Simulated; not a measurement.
## A relaxation, step by step

C$_{2}$H$_{7}$BOS, closed shell, PBE0-D4/def2-TZVP. Settings:

```yaml
hamiltonian: {xc: pbe0, dispersion: d4}
relax: {f_tol: 0.005, max_steps: 200}
```

Start, a step off a saddle point along its unstable mode:

```
atom    x (Å)    y (Å)    z (Å)
  B1  -0.0392  -0.0575  -0.3570
  S2   1.7575  -0.5526  -0.9195
  O3  -0.4784   1.2655  -0.6154
  C4   0.0617   1.2754   0.6873
  H5   0.9857   0.2610   0.5369
  C6  -0.9750  -1.3012  -0.0914
  H7   2.1080   0.6750  -1.3561
  H8  -0.6955   1.3369   1.4814
  H9   0.8793   1.9817   0.8153
 H10  -1.2368  -1.7212  -1.0701
 H11  -0.4569  -2.0890   0.4611
 H12  -1.9104  -1.0740   0.4275
```

```csv
step,energy less the last (meV),largest force component (eV/Å)
1,2463.2,1.371
3,1639.0,1.915
5,973.4,1.318
7,569.9,0.912
9,421.5,1.410
11,182.2,1.432
13 (rejected trial),60.4,0.474
15 (rejected trial),40.8,0.338
17,30.2,0.041
19,25.8,0.230
21,10.8,0.027
23,6.6,0.234
25,1.0,0.015
27,0.1,0.033
29,0.1,0.005
31,0.0,0.002
32,0.0,0.002
```

Step 27, positions (Å) and forces (eV/Å):

```csv
atom,x,y,z,Fx,Fy,Fz
B1,0.331,-0.303,-0.688,-0.003,0.008,-0.018
S2,1.210,-0.762,-2.210,0.002,0.006,0.009
O3,0.688,0.862,-0.090,0.005,-0.004,0.003
C4,0.058,1.307,1.093,-0.001,0.004,0.003
H5,0.126,0.560,1.888,0.001,0.003,-0.002
C6,-0.785,-1.257,-0.137,-0.026,-0.008,0.028
H7,2.016,0.312,-2.250,-0.004,-0.004,0.000
H8,-0.997,1.538,0.916,0.004,-0.001,0.000
H9,0.567,2.214,1.416,0.000,0.000,0.000
H10,-0.960,-2.126,-0.774,0.004,0.015,0.013
H11,-0.518,-1.622,0.862,-0.014,0.006,-0.031
H12,-1.736,-0.722,-0.026,0.033,-0.024,-0.005
```

Last step (32):

```xyz
12
angstrom
B 0.3292 -0.3020 -0.6879
S 1.2063 -0.7593 -2.2107
O 0.6893 0.8603 -0.0885
C 0.0629 1.3061 1.0963
H 0.1428 0.5634 1.8951
C -0.7880 -1.2577 -0.1394
H 2.0121 0.3148 -2.2510
H -0.9944 1.5280 0.9254
H 0.5672 2.2191 1.4124
H -0.9450 -2.1361 -0.7662
H -0.5382 -1.6064 0.8688
H -1.7442 -0.7299 -0.0543
```

The run took about 56 s on 8 CPU threads of an Arm Neoverse V1 (shared host).
